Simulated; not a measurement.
Values are calculated unless marked as measured or tabulated.
Bk V, 93 electrons, occupied as [Rn] 5f7.

Level of theory: non-relativistic Kohn-Sham, PBE, spin-polarised, spherical densities, point nucleus; open shells are filled with parallel spins first (spin-orbit coupling, left out, can overturn this in heavy ions); relativity is left out, which matters for an element this heavy (a radial shooting solver on a logarithmic mesh with Libxc functionals).

Energy parts (eV):
| part | energy |
|---|---|
| total | -791889.55 |
| kinetic | 791741.31 |
| electron-nucleus | -1874661.26 |
| Hartree | 303918.46 |
| exchange-correlation | -12888.06 |

Orbitals (lengths in bohr, moments of r in powers of bohr):
orbital,occ.,eigenvalue (eV),<1/r>
1s down,1,-112178.4,96.44
1s up,1,-112178.4,96.44
2s up,1,-19703.37,22.92
2s down,1,-19703.27,22.92
2p up,3,-19099.39,22.97
2p down,3,-19099.34,22.97
3s up,1,-5085.079,9.069
3s down,1,-5083.724,9.069
3p up,3,-4786.158,9.037
3p down,3,-4784.915,9.037
3d up,5,-4227.609,8.994
3d down,5,-4226.696,8.995
4s up,1,-1350.266,4.152
4s down,1,-1349.772,4.152
4p up,3,-1209.660,4.079
4p down,3,-1209.128,4.079
4d up,5,-946.8144,3.936
4d down,5,-946.1675,3.936
4f up,7,-580.6542,3.720
4f down,7,-579.6163,3.720
5s up,1,-331.1633,1.961
5s down,1,-326.7327,1.968
5p up,3,-274.7723,1.874
5p down,3,-270.1699,1.881
5d up,5,-175.0225,1.680
5d down,5,-170.1247,1.686
6s up,1,-78.9643,0.8632
6s down,1,-76.1137,0.8450
6p up,3,-62.0457,0.7804
6p down,3,-59.7738,0.7609
5f up,7,-57.9405,1.259
5f down,0,-53.1928,1.245

The highest occupied level is 5f up at -57.940 eV. Summed over all electrons, <r^2> = 48.23 bohr^2, which gives a Langevin (diamagnetic) susceptibility term of -38.2 x 10^-6 cm^3/mol. The spin density at the nucleus is -0.240 e/bohr^3 (1s 0.006, 2s -0.541, 3s -1.280, 4s 0.097, 5s -4.899, 6s 6.378).

The run behind this took 0.28 s (wall time) on one thread (processor not recorded).
